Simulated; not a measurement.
Question: Am21+, 74 electrons, occupied as [Xe] 4f14 5d6 (the NIST ground configuration). Method: Dirac Kohn-Sham, PBE, spin-unpolarised, spherical densities, point nucleus; open shells are shared between the two j in proportion to 2j + 1; computed with a radial shooting solver on a logarithmic mesh with Libxc functionals.

Spin-orbit splittings of the eigenvalues, e(l+1/2) - e(l-1/2), with zeta = 2 splitting/(2l+1) and mean radii in bohr:

| shell | occ. | splitting (eV) | zeta (eV) | <r> j=l-1/2 | <r> j=l+1/2 |
|---|---|---|---|---|---|
| 2p | 6 | 4499 | 3000 | 0.04332 | 0.05398 |
| 3p | 6 | 1047 | 697.7 | 0.1313 | 0.1504 |
| 3d | 10 | 208.3 | 83.32 | 0.1294 | 0.1350 |
| 4p | 6 | 279.1 | 186.1 | 0.3006 | 0.3374 |
| 4d | 10 | 50.99 | 20.39 | 0.3323 | 0.3430 |
| 4f | 14 | 13.80 | 3.944 | 0.3275 | 0.3326 |
| 5p | 6 | 76.14 | 50.76 | 0.6253 | 0.6895 |
| 5d | 6 | ? | ? | 0.7328 | 0.7508 |

Estimate the 5d splitting.

Answer: 12.96 eV (zeta = 5.183 eV).

The calculation behind this took 0.18 s (wall time) on one thread (processor not recorded).
